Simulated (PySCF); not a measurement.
# Electric field gradients and quadrupole coupling constants

C₅H₁₀O₃Si.
Z-matrix (Å and degrees, GFN2-xTB geometry), rows numbered from 1:
```
C 
O   1  1.4206
C   2  1.3393  1  115.54
O   3  1.1988  2  124.99  1    -1.33
O   3  1.3261  2  108.53  1   179.56
C   5  1.4350  3  116.35  2  -178.14
C   6  1.5425  5  113.53  3    87.92
C   7  1.5428  6   99.77  5   127.73
Si  8  1.9155  7   91.49  6   -11.20
H   1  1.0923  2  110.32  3   -74.29
H   1  1.0869  2  106.06  3   166.28
H   1  1.0915  2  110.52  3    46.14
H   6  1.0926  5  108.27  3   -37.07
H   7  1.0885  6  113.45  5  -110.33
H   7  1.0892  6  109.52  5    10.90
H   8  1.0871  7  113.48  6  -133.02
H   8  1.0883  7  111.70  6   105.64
H   9  1.4625  6  116.16  5   120.35
H   9  1.4585  6  113.43  5   -12.47
```

Field gradients from the PBE0/pcSseg-1 density (PySCF, non-relativistic), principal values in atomic units, ordered |Vxx| ≤ |Vyy| ≤ |Vzz|:

```tsv
atom	Vxx	Vyy	Vzz
O2	-0.4427	-1.3865	1.8292
O4	0.5789	0.8153	-1.3942
O5	-0.4788	-1.3057	1.7846
```

Problem. Find the asymmetry η = (Vxx − Vyy)/Vzz and the couplings χ = eQV/h (234.96 MHz × Q in barn × V in au), with Q(17O) = −0.0256 b.

Solution. 
| atom | environment | nucleus | η | χzz (MHz) | χxx (MHz) | χyy (MHz) |
| --- | --- | --- | --- | --- | --- | --- |
| O2 | oxygen singly bound to a carbonyl carbon | 17O | 0.52 | -11.00 | 2.66 | 8.34 |
| O4 | carbonate carbonyl oxygen | 17O | 0.17 | 8.39 | -3.48 | -4.90 |
| O5 | oxygen singly bound to a carbonyl carbon | 17O | 0.46 | -10.73 | 2.88 | 7.85 |

The tensor is traceless: Vxx + Vyy + Vzz = 0.

Problem. What is Vzz at O4 in SI units (1 au = 9.71736 × 10²¹ V/m²)?

Solution. -1.3942 au = -13.548 × 10²¹ V/m².

Were the hydrogens deuterons (Q(2H) = 0.00286 b), χzz would run from 109 kHz (H18) to 217 kHz (H16).

Isolated species at its GFN2-xTB geometry (one conformer only). GFN2-xTB bond lengths can be off by several hundredths of an ångström, more for odd bonds, and the gradients follow them. The basis is small and wasn't made for field gradients, so the couplings can be 20 % off.

These values come from a run that also computed NMR shieldings. On Intel Xeon Platinum 8488C, one thread, shared host, this took 51 s wall and 0.95 GiB of memory at its peak.
